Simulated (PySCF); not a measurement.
HSi, charge +1, singlet, geometry from GFN2-xTB (a state made from the parent by changing its charge); CCSD/def2-SVP run with PySCF.

A correct input:

The PySCF input:
```python
from pyscf import gto, scf, cc

mol = gto.M(
    atom='''
Si   -0.00000000   -0.00000000   -0.10010527
H     0.00000000    0.00000000    1.40147376
''',
    basis='def2-svp',
    charge=1,
    verbose=4,
)

mf = scf.RHF(mol)
mf.kernel()

mycc = cc.CCSD(mf)
mycc.kernel()
print('E(CCSD) = %.10f' % mycc.e_tot)
mf.analyze()
```

It converges to -289.14784 Eh.

Edit:
```diff
     charge=1,
+    spin=2,
 )
-mf = scf.RHF(mol)
+mf = scf.UHF(mol)
 mf.kernel()
```

Question: What happens when this is run?

Answer: The spin was typed as 2, another state of the same parity. The run ends without an error, but with the wrong result: -289.06642 Eh against -289.14784 Eh for the correct input (51.09 kcal/mol). Signs: electrons (alpha, beta) 8, 6 in place of 7, 7; <S^2> 2.01 in place of 0.00.

Edit:
```diff
 mf = scf.RHF(mol)
+mf.max_cycle = 4
 mf.kernel()
```

Question: Predict the outcome of the edited job.

Answer: max_cycle is too small for the SCF. The run doesn't converge: `SCF not converged.`.

Edit:
```diff
     charge=1,
+    unit='Bohr',
 )
```

Question: Predict the outcome of the edited job.

Answer: unit='Bohr' was typed over coordinates in ångström. The run ends without an error, but with the wrong result: -288.58054 Eh against -289.14784 Eh for the correct input (356.0 kcal/mol). Signs: nuclear repulsion 9.32 Eh in place of 4.93 Eh.

Edit:
```diff
 mf = scf.RHF(mol)
-mf.kernel()
+mf.kernel
+print('E =', mf.e_tot)
 print('E(CCSD) = %.10f' % mycc.e_tot)
-mf.analyze()
```

Question: What happens when this is run?

Answer: mf.kernel was named but not called. The script prints E = 0, as no SCF has run by then; the correlated step runs the SCF itself and ends at -289.14784 Eh, so the printed SCF energy alone is wrong.
